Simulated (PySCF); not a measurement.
MP2, SCS-MP2 and SOS-MP2 from spin components

System: C$_{4}$H$_{8}$F$_{2}$O (SMILES CC(C)(O)C(F)F), singlet, at a GFN2-xTB geometry. Level: MP2/STO-3G in PySCF. Sums are taken with unrounded values, so a last digit can differ.

The PySCF input:
```python
from pyscf import gto, scf, mp

mol = gto.M(
    atom='''
C    -1.542050   -0.934734    0.524100
C    -0.114117   -0.598768    0.075317
C     0.921985   -1.389549    0.871397
O     0.076455   -0.910025   -1.283561
C     0.117809    0.911666    0.299407
F     1.365431    1.287296   -0.057261
F    -0.727049    1.631596   -0.488744
H    -2.264565   -0.321015   -0.010782
H    -1.659073   -0.767074    1.591144
H    -1.743643   -1.979771    0.305089
H     0.822957   -1.191291    1.934608
H     0.774617   -2.448701    0.684011
H     1.920655   -1.116546    0.541828
H    -0.462830   -0.320776   -1.825645
H    -0.046962    1.223669    1.340948
''',
    basis='sto-3g',
    charge=0,
    spin=0,
    verbose=4,
)

mf = scf.RHF(mol)
mf.kernel()

pt = mp.MP2(mf)
pt.kernel()
print('E(MP2) = %.10f' % pt.e_tot)
```

It gave an SCF energy of -424.201714 Eh, a same-spin correlation energy of -0.032737 Eh and an opposite-spin one of -0.234108 Eh.

### Question
Work out the MP2, SCS-MP2 (6/5 and 1/3) and SOS-MP2 (1.3 and 0) correlation and total energies.

### Answer
MP2: -0.234108 + (-0.032737) = -0.266845 Eh, total -424.468559 Eh, as the program printed. SCS-MP2: 1.2 × (-0.234108) + (-0.032737)/3 = -0.291842 Eh, total -424.493556 Eh. SOS-MP2: 1.3 × (-0.234108) = -0.304341 Eh, total -424.506054 Eh. Opposite spins carry 88 % of the MP2 correlation; same-spin pairs are already kept apart by exchange.
